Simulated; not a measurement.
Question: The curium ion Cm4+ is in [Rn] 5f6. Calculated with a radial shooting solver on a logarithmic mesh with Libxc functionals: scalar-relativistic Kohn-Sham, LDA (Slater exchange, Perdew-Wang correlation), spin-polarised, spherical densities, finite nucleus; Fermi nuclear charge, rms radius of each element as measured or else 0.836 A^(1/3) + 0.57 fm. Open shells are filled with parallel spins first. One electron is removed from 6p, 6s, 5d, 5f in turn, with full relaxation. Which removal costs least, and what does each cost?

Answer: 5f 56.092 eV; 6p 68.471 eV; 6s 100.44 eV; 5d 169.37 eV. The 5f electron leaves first.

Run times: 5 timed runs behind this took 0.38 to 0.39 s of wall time each (median 0.39 s), on one thread (processor not recorded).
